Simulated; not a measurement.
All-electron atom: U2+ in [Rn] 5f4. All-electron calculation, Dirac Kohn-Sham, LDA (Slater exchange, Perdew-Wang correlation), spin-unpolarised, spherical densities, finite nucleus; open shells fill j = l - 1/2 first; Fermi nuclear charge, rms radius 5.8571 fm. Program: a radial shooting solver on a logarithmic mesh with Libxc functionals.

Normalised radial functions P(r) = r R(r) (large component), r in bohr:

| r | 5f7/2 |
|---|---|
| 0.0006298 | 0.0000 |
| 0.0009858 | 0.0000 |
| 0.001531 | 0.0000 |
| 0.002396 | 0.0000 |
| 0.00372 | 0.0000 |
| 0.005822 | 0.0000 |
| 0.00904 | 0.0001 |
| 0.01415 | 0.0003 |
| 0.02197 | 0.0016 |
| 0.03439 | 0.0072 |
| 0.05339 | 0.0281 |
| 0.08357 | 0.0926 |
| 0.1298 | 0.2285 |
| 0.2031 | 0.3835 |
| 0.3153 | 0.3180 |
| 0.4936 | -0.1409 |
| 0.7664 | -0.6753 |
| 1.2 | -0.8242 |
| 1.863 | -0.6057 |
| 2.915 | -0.3083 |
| 4.526 | -0.1005 |

5f7/2 (empty): eigenvalue -12.909 eV, 1 radial node at r = 0.442 bohr, <r> = 1.58 bohr, 90 % of the charge inside 2.64 bohr.

Time and hardware: the calculation behind this needed 0.26 s of wall time on one thread (processor not recorded).
